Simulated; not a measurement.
**Molecular dynamics of ClH3Sn**

input.yaml

```yaml
crystal:
  periodic: [false, false, false]
  atoms:
    - { symbol: Sn, position_ang: [0.122493, -0.01946, -0.239098] }
    - { symbol: Cl, position_ang: [0.161238, -0.235971, 2.129376] }
    - { symbol: H, position_ang: [1.783818, 0.194247, -1.002929] }
    - { symbol: H, position_ang: [-0.611401, 1.410831, -0.537477] }
    - { symbol: H, position_ang: [-0.636611, -1.592453, -0.545405] }
basis:
  gaussian: { orbitals: def2-SVP }
hamiltonian:
  xc: b3lyp
md:
  timestep: 1.0
  n_steps: 150
  ensemble: nvt_langevin
  temperature: 2000.0
  initial_velocities: maxwell_boltzmann
  seed: 875433
  friction: 0.01
```

Command:

```bash
$ dft run input.yaml --threads 1 --pin off --max-ram 2048MiB --backend cpu --events-out ev --progress --plain --runs-dir out
```

It goes on from the last frame of an earlier run, with new velocities.

Output, in part (one step line in 3, the closing report, with atoms numbered from 0):

```
md step     0: t =     0.00 fs  T =  1600.0 K  F+E_penalty+E_count = -18401.54198168 eV  E_kin = 1.034080 eV  (23 SCF iters)
md step     3: t =     3.00 fs  T =  1468.6 K  F+E_penalty+E_count = -18401.56884612 eV  E_kin = 0.949171 eV  (24 SCF iters)
md step     6: t =     6.00 fs  T =  1469.0 K  F+E_penalty+E_count = -18401.43745032 eV  E_kin = 0.949428 eV  (25 SCF iters)
md step     9: t =     9.00 fs  T =  1190.6 K  F+E_penalty+E_count = -18401.08817758 eV  E_kin = 0.769458 eV  (25 SCF iters)
md step    12: t =    12.00 fs  T =   596.4 K  F+E_penalty+E_count = -18400.81511820 eV  E_kin = 0.385456 eV  (28 SCF iters)
md step    15: t =    15.00 fs  T =   850.5 K  F+E_penalty+E_count = -18400.89906168 eV  E_kin = 0.549705 eV  (28 SCF iters)
md step    18: t =    18.00 fs  T =  1071.3 K  F+E_penalty+E_count = -18401.23800955 eV  E_kin = 0.692373 eV  (27 SCF iters)
md step    21: t =    21.00 fs  T =  1009.6 K  F+E_penalty+E_count = -18401.25579405 eV  E_kin = 0.652488 eV  (25 SCF iters)
md step    24: t =    24.00 fs  T =  1255.3 K  F+E_penalty+E_count = -18401.46740397 eV  E_kin = 0.811305 eV  (24 SCF iters)
md step    27: t =    27.00 fs  T =  1084.8 K  F+E_penalty+E_count = -18401.52113081 eV  E_kin = 0.701082 eV  (24 SCF iters)
md step    30: t =    30.00 fs  T =   831.7 K  F+E_penalty+E_count = -18401.26920145 eV  E_kin = 0.537544 eV  (27 SCF iters)
md step    33: t =    33.00 fs  T =   886.9 K  F+E_penalty+E_count = -18401.28618792 eV  E_kin = 0.573216 eV  (26 SCF iters)
md step    36: t =    36.00 fs  T =  1184.1 K  F+E_penalty+E_count = -18401.45790185 eV  E_kin = 0.765267 eV  (26 SCF iters)
md step    39: t =    39.00 fs  T =  1226.4 K  F+E_penalty+E_count = -18401.34785512 eV  E_kin = 0.792622 eV  (25 SCF iters)
md step    42: t =    42.00 fs  T =  1545.0 K  F+E_penalty+E_count = -18401.34240109 eV  E_kin = 0.998560 eV  (24 SCF iters)
md step    45: t =    45.00 fs  T =  1587.2 K  F+E_penalty+E_count = -18401.24582072 eV  E_kin = 1.025834 eV  (24 SCF iters)
md step    48: t =    48.00 fs  T =  1631.2 K  F+E_penalty+E_count = -18401.28152892 eV  E_kin = 1.054252 eV  (27 SCF iters)
md step    51: t =    51.00 fs  T =  1711.7 K  F+E_penalty+E_count = -18401.07974422 eV  E_kin = 1.106267 eV  (27 SCF iters)
md step    54: t =    54.00 fs  T =  1659.9 K  F+E_penalty+E_count = -18400.99922624 eV  E_kin = 1.072799 eV  (28 SCF iters)
md step    57: t =    57.00 fs  T =  1665.9 K  F+E_penalty+E_count = -18400.96326929 eV  E_kin = 1.076692 eV  (27 SCF iters)
md step    60: t =    60.00 fs  T =  1651.1 K  F+E_penalty+E_count = -18401.20450095 eV  E_kin = 1.067107 eV  (24 SCF iters)
md step    63: t =    63.00 fs  T =  1878.8 K  F+E_penalty+E_count = -18401.07806847 eV  E_kin = 1.214254 eV  (26 SCF iters)
md step    66: t =    66.00 fs  T =  1663.8 K  F+E_penalty+E_count = -18400.93122364 eV  E_kin = 1.075282 eV  (28 SCF iters)
md step    69: t =    69.00 fs  T =  1788.5 K  F+E_penalty+E_count = -18401.01234279 eV  E_kin = 1.155936 eV  (26 SCF iters)
md step    72: t =    72.00 fs  T =  1732.9 K  F+E_penalty+E_count = -18401.07777534 eV  E_kin = 1.119955 eV  (25 SCF iters)
md step    75: t =    75.00 fs  T =  1513.8 K  F+E_penalty+E_count = -18401.00784336 eV  E_kin = 0.978345 eV  (22 SCF iters)
md step    78: t =    78.00 fs  T =  2093.7 K  F+E_penalty+E_count = -18401.33514725 eV  E_kin = 1.353157 eV  (24 SCF iters)
md step    81: t =    81.00 fs  T =  1681.7 K  F+E_penalty+E_count = -18401.27497780 eV  E_kin = 1.086887 eV  (28 SCF iters)
md step    84: t =    84.00 fs  T =  1390.9 K  F+E_penalty+E_count = -18401.13905762 eV  E_kin = 0.898917 eV  (28 SCF iters)
md step    87: t =    87.00 fs  T =   972.7 K  F+E_penalty+E_count = -18401.08692377 eV  E_kin = 0.628657 eV  (25 SCF iters)
md step    90: t =    90.00 fs  T =   966.2 K  F+E_penalty+E_count = -18401.09010289 eV  E_kin = 0.624456 eV  (26 SCF iters)
md step    93: t =    93.00 fs  T =  1332.2 K  F+E_penalty+E_count = -18401.26782550 eV  E_kin = 0.861000 eV  (26 SCF iters)
md step    96: t =    96.00 fs  T =  1822.4 K  F+E_penalty+E_count = -18401.42758106 eV  E_kin = 1.177795 eV  (24 SCF iters)
md step    99: t =    99.00 fs  T =  1713.4 K  F+E_penalty+E_count = -18401.23344893 eV  E_kin = 1.107356 eV  (26 SCF iters)
md step   102: t =   102.00 fs  T =  1565.6 K  F+E_penalty+E_count = -18400.95789773 eV  E_kin = 1.011834 eV  (28 SCF iters)
md step   105: t =   105.00 fs  T =  1018.9 K  F+E_penalty+E_count = -18400.60493181 eV  E_kin = 0.658529 eV  (28 SCF iters)
md step   108: t =   108.00 fs  T =  1360.5 K  F+E_penalty+E_count = -18400.67329918 eV  E_kin = 0.879291 eV  (26 SCF iters)
md step   111: t =   111.00 fs  T =  1521.7 K  F+E_penalty+E_count = -18400.89859378 eV  E_kin = 0.983487 eV  (24 SCF iters)
md step   114: t =   114.00 fs  T =  2176.0 K  F+E_penalty+E_count = -18401.22182455 eV  E_kin = 1.406324 eV  (24 SCF iters)
md step   117: t =   117.00 fs  T =  2452.8 K  F+E_penalty+E_count = -18401.44798859 eV  E_kin = 1.585247 eV  (24 SCF iters)
md step   120: t =   120.00 fs  T =  2260.9 K  F+E_penalty+E_count = -18401.36753812 eV  E_kin = 1.461250 eV  (26 SCF iters)
md step   123: t =   123.00 fs  T =  2315.8 K  F+E_penalty+E_count = -18401.35652852 eV  E_kin = 1.496708 eV  (26 SCF iters)
md step   126: t =   126.00 fs  T =  1664.9 K  F+E_penalty+E_count = -18401.02862847 eV  E_kin = 1.076009 eV  (26 SCF iters)
md step   129: t =   129.00 fs  T =  1561.3 K  F+E_penalty+E_count = -18400.80752468 eV  E_kin = 1.009059 eV  (27 SCF iters)
md step   132: t =   132.00 fs  T =  1734.9 K  F+E_penalty+E_count = -18400.89732369 eV  E_kin = 1.121238 eV  (25 SCF iters)
md step   135: t =   135.00 fs  T =  2401.2 K  F+E_penalty+E_count = -18401.09940102 eV  E_kin = 1.551882 eV  (26 SCF iters)
md step   138: t =   138.00 fs  T =  2483.5 K  F+E_penalty+E_count = -18401.23817329 eV  E_kin = 1.605062 eV  (28 SCF iters)
md step   141: t =   141.00 fs  T =  3434.7 K  F+E_penalty+E_count = -18401.46036752 eV  E_kin = 2.219849 eV  (26 SCF iters)
md step   144: t =   144.00 fs  T =  3081.6 K  F+E_penalty+E_count = -18401.18131984 eV  E_kin = 1.991618 eV  (26 SCF iters)
md step   147: t =   147.00 fs  T =  2792.7 K  F+E_penalty+E_count = -18400.93554188 eV  E_kin = 1.804937 eV  (25 SCF iters)
md step   150: t =   150.00 fs  T =  2317.2 K  F+E_penalty+E_count = -18400.62328035 eV  E_kin = 1.497636 eV  (23 SCF iters)
Total energy: -18400.62351501 eV, -676.2104417861 hartree
Atom 0 at    -0.046004     0.073264     0.186162 Å, force    -3.815614    -0.531236    -0.416325 eV/Å
Atom 1 at     0.110812     1.002377     2.492855 Å, force    -0.134476    -0.694214    -1.344826 eV/Å
Atom 2 at     1.210986     0.469186    -0.733343 Å, force     1.841906     0.200407    -0.534182 eV/Å
Atom 3 at    -1.369137     0.779390    -0.915974 Å, force     0.772023     0.317734     1.139814 eV/Å
Atom 4 at    -0.993691    -1.496247    -0.285964 Å, force     1.336161     0.707310     1.155519 eV/Å
Dipole moment:     0.191417    -0.208741    -0.262472 e Å
```

The run went to its last step. A run of 0.15 ps of so small a system gives no equilibrium averages.

The same pairs are bonded in the first frame and the last. Pairs count as bonded within 1.25 times the sum of covalent radii (0.12 Å more for H–H).

Last frame:

```xyz
5
Properties=species:S:1:pos:R:3
Sn -0.046 0.073 0.186
Cl 0.111 1.002 2.493
H 1.211 0.469 -0.733
H -1.369 0.779 -0.916
H -0.994 -1.496 -0.286
```

The run took 5.3 min on 1 thread of Arm Neoverse V1 (shared host), peak memory 0.11 GiB.
